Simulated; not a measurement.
Values are calculated unless marked as measured or tabulated.
Species: Sr17+. Configuration: [Ar] 3d1 4f2 (not the ground configuration). Level of theory: Dirac Kohn-Sham, BLYP, spin-unpolarised, spherical densities, finite nucleus; open shells fill j = l - 1/2 first; Fermi nuclear charge, rms radius 4.224 fm (a radial shooting solver on a logarithmic mesh with Libxc functionals).

Normalised radial functions P(r) = r R(r) (large component), r in bohr:

```
   r/bohr * 3s1/2, o 3d5/2 (the largest magnitude, 1.65, reaches the edge; | marks zero, & curves that meet)
 0.001319                             o *
  0.00169                             o *
 0.002148                             o *
 0.002753                             o  *
   0.0035                             o   *
 0.004485                             o    *
 0.005701                             o    *
 0.007306                             o     *
 0.009287                             o      *
   0.0119                             o       *
  0.01513                             o        *
  0.01939                             o        *
  0.02465                             o        *
  0.03158                             o      *
  0.04015                             |o  *
  0.05145                            *| o
  0.06541                       *     |  o
  0.08382                 *           |    o
   0.1066             *               |       o
   0.1365              *              |           o
   0.1736                     *       |                o
   0.2224                             |   *                 o
   0.2828                             |                *        o
   0.3624                             |                         o*
   0.4606                             |                      o   *
   0.5903                             |               o   *
   0.7504                             |        o*
   0.9616                             |  *o
    1.222                             |&
    1.567                             &
    1.991                             &
    2.552                             &
```

3s1/2: eigenvalue -870.05 eV, 2 radial nodes at r = 0.0501, 0.207 bohr, <r> = 0.447 bohr, 90 % of the charge inside 0.652 bohr. 3d5/2 (empty): eigenvalue -677.90 eV, 0 radial nodes, <r> = 0.402 bohr, 90 % of the charge inside 0.622 bohr.

Cost: the run behind this took 0.09 s (wall time) on one thread (processor not recorded).
